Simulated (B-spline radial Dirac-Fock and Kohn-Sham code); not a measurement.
X-ray lines that fill the L1 vacancy in Hs³⁺

System: the Hs³⁺ ion, 1s2 2s2 2p6 3s2 3p6 3d10 4s2 4p6 4d10 4f14 5s2 5p6 5d10 5f14 6s2 6p6 6d4 7s1 (predicted ground configuration).

The run's input, task.json:

```json
{"items": [{
  "Z": 108,
  "q": 3,
  "cfg": [[1, 0, 2], [2, 0, 2], [2, 1, 6], [3, 0, 2], [3, 1, 6], [3, 2, 10], [4, 0, 2], [4, 1, 6], [4, 2, 10], [4, 3, 14], [5, 0, 2], [5, 1, 6], [5, 2, 10], [5, 3, 14], [6, 0, 2], [6, 1, 6], [6, 2, 4], [7, 0, 1]],
  "A": 269,
  "rrms": 5.9666,
  "do": ["binding", "quiet", "decay"],
  "holes": ["K", "L1", "L2", "L3", "M1", "M2", "M3", "M4", "M5", "N1", "N2", "N3", "N4", "N5", "N6", "N7"]
}]}
```

Run with: `python xray_run.py task.json out`

Calculated with a radial B-spline solver, using a relativistic independent-particle model: LDA orbitals of the hole state, radiative multipoles to third order, Auger rates from the Coulomb interaction with a continuum orbital, Dirac-Fock energies.

```tsv
line	multipole	energy (eV)	rate (s⁻¹)	share (%)
L1-L3	E1	9775.2	1.24e+15	14.0
L1-M2	E1	25960.5	3.32e+15	37.5
L1-M3	E1	28065.0	1.60e+15	18.0
L1-M4	E2	28811.0	2.15e+14	2.42
L1-M5	E2	29183.7	3.14e+14	3.54
L1-N2	E1	32366.5	9.32e+14	10.5
L1-N3	E1	32961.4	5.84e+14	6.59
L1-N4	E2	33323.5	4.20e+13	0.473
L1-N5	E2	33423.4	6.77e+13	0.764
L1-N6	E3	33900.5	1.19e+12	0.0134
L1-N7	E3	33928.6	1.41e+12	0.0159
L1-O2	E1	34205.4	2.63e+14	2.97
L1-O3	E1	34367.5	1.71e+14	1.93
L1-O4	E2	34518.7	9.43e+12	0.106
L1-O5	E2	34542.5	1.54e+13	0.174
L1-P2	E1	34692.7	5.42e+13	0.611
L1-P3	E1	34725.0	3.21e+13	0.362
```

The listed lines hold 100.0 % of the radiative rate. The radiative width is 5.83 eV in the length form and 5.90 eV in the velocity form; the two differ because the transition energies are not eigenvalue differences of the potential that gave the orbitals.
